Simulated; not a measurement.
Species: H2B, SMILES `[BH2-]` (charge -1, multiplicity 1).

Problem. Give a relaxed geometry from PBE0-D3(BJ)/def2-TZVPD run with an electronic-structure code.

Solution. The relaxation ends at a bent singlet with two equal bonds (the atoms follow the SMILES, hydrogens last).
Bonds (Å): B1–H2 1.247, B1–H3 1.247. Angles (°): H2–B1–H3 102.0.
